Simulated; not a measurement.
Reactions of `C#C[SiH2]CCl`.

Calculated with an electronic-structure code (gas phase, PBE0-D4/def2-TZVP geometries, no zero-point term in ΔE). CBS: MP2 limit from def2 TZ/QZ plus the TZ coupled-cluster correction, frozen cores. This one scheme is used for every species. DFT in def2-TZVPP. For Br, Ga, Ge outer-core shells are correlated without core-valence functions, which leaves a few kJ/mol of doubt a bond. Scalar relativity is left out up to krypton. One conformer a species, not always the lowest.

```tsv
reaction	HF/CBS(def2) (kJ/mol)	ωB97X-V (kJ/mol)	r2SCAN-D4 (kJ/mol)	CCSD/CBS(def2) (kJ/mol)	CCSD(T)/CBS(def2) (kJ/mol)
`C#C[SiH2]CCl` + `CC[SiH2]P` → `P[SiH2]CCl` + `C#C[SiH2]CC`	-3	-5	-5	-5	-5
`C#C[SiH2]CCl` + `CC[SiH2]Br` → `ClC[SiH2]Br` + `C#C[SiH2]CC`	5	2	3	3	2
`C#C[SiH2]CCl` + `C[SiH](F)P` → `C#C[SiH2]P` + `C[SiH](F)CCl`	-10	-10	-10	-10	-10
`C#C[SiH2]CCl` + CH₃OH → `OC[SiH2]CCl` + `C#C`	66	49	51	53	52
`C#C[SiH2]CCl` + `[NH2][GeH]([OH])[SH]` → `C#C[SiH2]S` + `[NH2][GeH]([OH])[CH2]Cl`	4	3	5	-1	0
`C#C[SiH2]CCl` + `[F][Ga]([SiH3])[Cl]` → `[SiH3][SiH2]CCl` + `C#[C][Ga]([F])[Cl]`	35	36	40	37	37
```

Largest T1 diagnostic: 0.014, for `C#C[SiH2]P`.

Wall-clock times of runs on species here (4 to 13 atoms): PBE0-D4/def2-TZVPP single point (18 runs), 0.4 to 7 s each; PBE0-D4/def2-TZVP vibrational analysis (12 runs), 6 s to 3.4 min each. They ran on 2 to 4 threads of various AMD EPYC, Arm Neoverse and Intel Xeon processors (where recorded). Some hosts were shared, and the program was a development build.
